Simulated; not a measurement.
Isolated molecules relaxed with PBE0-D4/def2-TZVP; ΔE leaves out vibrations. CBS: MP2 limit from def2 TZ/QZ plus the TZ coupled-cluster correction, frozen cores. DFT in def2-TZVPP. Elements past krypton have def2 core potentials. For Ga, Ge, Te outer-core shells are correlated without core-valence functions, which leaves a few kJ/mol of doubt a bond. Scalar relativity is left out up to krypton.

`[GaH2][Te][GeH3]` + `CN[SiH3]` → `C[N]([SiH3])[GaH2]` + `[GeH3][TeH]`  (ligand exchange at a Ga–Te bond)

(1) Is it downhill or uphill in electronic energy at CCSD(T)/CBS, and by how much? (An estimate is asked.)

(2) What do these levels give: LDA (SPW92), BLYP-D4, B97M-V, RPA@PBE/def2-TZVPP, HF/def2-QZVPP, MP2/CBS(def2)? (Best estimate.)

(3) What do rigid-rotor, harmonic-oscillator terms from PBE0-D4/def2-TZVP frequencies (298.15 K, 1 bar) make of the CCSD(T)/CBS value? (An estimate is asked.)

Largest T1 diagnostic among the species: 0.014.

Answers

(1) The calculation gave: Uphill: ΔE = +63.2 kJ/mol.

(2) The program gave: LDA (SPW92) 61.5, BLYP-D4 59.2, B97M-V 58.2, RPA@PBE/def2-TZVPP 50.7, HF/def2-QZVPP 74.5, MP2/CBS(def2) 67.8 kJ/mol.

(3) Computed: ΔZPE = -10.5 kJ/mol, ΔH = +51.7 kJ/mol, ΔS = -17 J/(mol·K), ΔG = +56.7 kJ/mol. Modes under 50 cm⁻¹ make the entropy rough.

In def2-TZVPP, CCSD(T) changes the Hartree–Fock value by −18.9 kJ/mol (the triples alone add −1.7 kJ/mol) and MP2 changes it by −14.4 kJ/mol. From BLYP to BHLYP (50 % exact exchange), in def2-TZVPP and without D4, ΔE moves by +6.4 kJ/mol. At CCSD(T), def2-SVP lies −10.0 kJ/mol from the extrapolated value and def2-TZVPP −6.1 kJ/mol.

Wall times of runs on species here (6 to 12 atoms): BLYP-D4/def2-TZVPP single point (4 runs), 1.5 to 3 s each; CCSD(T)/def2-SVP single point (4 runs), 2.6 to 9.5 s each; PBE0-D4/def2-TZVP relaxation (4 runs), 14 to 33 s each; PBE0-D4/def2-TZVP vibrational analysis (4 runs), 58 s to 2.8 min each. They ran on 2 to 4 threads of Arm Neoverse V2 (where recorded). Some hosts were shared with other jobs. The program was a development build.
